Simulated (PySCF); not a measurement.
Species: C₂H₆O₂Si.
SMILES: `C=CO[SiH2]O`

The calculation used TDDFT wB97X-D/def2-SVPD, vertical, gas phase, core orbitals frozen in the response in PySCF. Geometry: GFN2-xTB, one conformer, isolated molecule. Torsions of this conformer, `[CH2:1]=[CH:2][O:3][SiH2:4][OH:5]`: C1–C2–O3–Si4 0°, C2–O3–Si4–O5 -60°, H–O5–Si4–O3 -175°.

Each state is given a Gaussian of 0.3 eV full width at half maximum, with ε(max) = 2.175×10⁸ f / Δν̃ (Δν̃ the width in cm⁻¹). The cross-section is σ = 3.8235×10⁻²¹ ε cm², given in Mb (10⁻¹⁸ cm²). The width is an assumption, not a result. The curve ends short of the highest state used, and states not computed would add to its high-energy end.

```tsv
λ (nm)	σ (Mb)
160.8	30.29
161.4	33.27
162.0	35.72
162.6	37.32
163.2	37.77
163.8	36.91
164.4	34.74
165.0	31.44
165.6	27.34
166.1	23.60
166.7	19.07
167.3	14.83
167.9	11.12
168.5	8.11
169.1	5.84
169.7	4.31
170.3	3.48
170.9	3.31
171.5	3.79
172.1	4.90
172.7	6.69
173.3	9.21
173.9	12.51
174.5	16.63
175.1	21.56
175.7	27.23
176.3	33.48
176.8	38.95
177.4	45.54
178.0	51.80
178.6	57.29
179.2	61.59
179.8	64.35
180.4	65.35
181.0	64.48
181.6	61.84
182.2	57.63
182.8	52.22
183.4	46.00
184.0	39.41
184.6	32.85
185.2	26.65
185.8	21.05
186.4	16.19
186.9	12.76
187.5	9.36
188.1	6.70
188.7	4.68
189.3	3.19
189.9	2.12
190.5	1.38
191.1	0.88
191.7	0.54
192.3	0.33
192.9	0.20
193.5	0.11
```

Task: Locate the maxima and give the states behind the curve.

Result: 180 nm (6.87 eV), ε about 17000, made up of S1 (90%); 163 nm (7.60 eV), ε about 9900, made up of S3 (84%) (ε in L mol⁻¹ cm⁻¹; maxima over ε = 5, shares over 10%). The states used: S1 6.86 eV (f 0.173); S2 7.00 eV (f 0.031); S3 7.57 eV (f 0.095); S4 7.66 eV (f 0.0083); S5 7.80 eV (f 0.035); S6 8.14 eV (f 0.030); S7 8.20 eV (f 0.0019); S8 8.31 eV (f 0.0035).

Task: Coming from long wavelengths, where does ε first pass 100 L mol⁻¹ cm⁻¹?

Result: At about 192 nm (6.45 eV), 0.40 eV below S1.

Task: What would ε be at 6.87 eV, the highest of these maxima, with half the width (0.15 eV)?

Result: About 31200 L mol⁻¹ cm⁻¹ against 17100, a factor of about 1.8; a lone state at its own centre would give exactly 2.

Task: On this curve, what absorbance would a 10⁻⁴ mol/L sample give at 193 nm over a 1 cm path?

Result: 193 nm is 6.424 eV, where ε is about 47 L mol⁻¹ cm⁻¹, so A = ε c l ≈ 0.0047 (Beer–Lambert, with the gas-phase spectrum and the assumed width).

The TDDFT wB97X-D/def2-SVPD run behind this (11 atoms in its input) took 13 s on one thread (processor not recorded).
